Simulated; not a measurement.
Reactions of CH7Al2N, SMILES `[CH3][AlH][NH][AlH2]`.

Isolated molecules relaxed with PBE0-D4/def2-TZVP; ΔE leaves out vibrations. CBS: MP2 limit from def2 TZ/QZ plus the TZ coupled-cluster correction, frozen cores. This one scheme is used for every species, atoms too. Functionals use def2-TZVPP. Open shells (•) are unrestricted, without spin–orbit coupling. Spin–orbit coupling would lower the free atoms: a little for Al, C. One conformer a species, not always the lowest. Close contacts that the SMILES don't draw, and that count in the energies: Al···F 2.01 Å in `CB(F)[NH][AlH2]`.

```csv
reaction,CCSD(T)/CBS(def2) (eV)
`[CH3][AlH][NH][AlH2]` + `O[SiH2]O` → `[CH3][AlH][O][SiH2]O` + `[NH2][AlH2]`,-0.68
`[CH3][AlH][NH][AlH2]` + `F[SiH]1CC1` → `[AlH2][NH][AlH2]` + `C[C@@H]1C[Si@@H]1F`,?
`[CH3][AlH][NH][AlH2]` + `CB(O)F` → `[CH3][AlH][OH]` + `CB(F)[NH][AlH2]`,-0.19
`[CH3][AlH][NH][AlH2]` + H₂S → `[CH3][AlH][SH]` + `[NH2][AlH2]`,?
`[CH3][AlH][NH][AlH2]` + `FCS` → `[CH3][AlH][S]CF` + `[NH2][AlH2]`,-0.18
`[CH3][AlH][NH][AlH2]` + H₂ → `[AlH2][NH][AlH2]` + CH₄,?
`[CH3][AlH][NH][AlH2]` → 2 Al• + C• + 7 H• + N•,37.01
`[CH3][AlH][NH][AlH2]` + H₂O → `[CH3][AlH][OH]` + `[NH2][AlH2]`,-0.42
`[CH3][AlH][NH][AlH2]` → `C[N]([AlH2])[AlH2]`,1.07
`[CH3][AlH][NH][AlH2]` + `N=C(O)CO` → `[CH3][AlH][C](=N)O` + `OC[NH][AlH2]`,1.33
```

Question: Fill in the missing values. (An estimate is asked.)

Answer: the program gave: `[CH3][AlH][NH][AlH2]` + `F[SiH]1CC1` → `[AlH2][NH][AlH2]` + `C[C@@H]1C[Si@@H]1F`: +0.47 eV; `[CH3][AlH][NH][AlH2]` + H₂S → `[CH3][AlH][SH]` + `[NH2][AlH2]`: -0.24 eV; `[CH3][AlH][NH][AlH2]` + H₂ → `[AlH2][NH][AlH2]` + CH₄: -0.23 eV.

Largest T1 diagnostic: 0.018, for Al•.

Wall times of runs on species here (2 to 12 atoms): PBE0-D4/def2-TZVPP single point (21 runs), 0.05 to 4.8 s each; PBE0-D4/def2-TZVP relaxation (21 runs), 0.15 s to 2.5 min each; CCSD(T)/def2-TZVPP single point (21 runs), 0.1 s to 8.9 min each; PBE0-D4/def2-TZVP vibrational analysis (18 runs), 0.15 s to 4.6 min each. They ran on 2 to 4 threads of various AMD EPYC, Arm Neoverse and Intel Xeon processors (where recorded). Some hosts were shared, and the program was a development build.
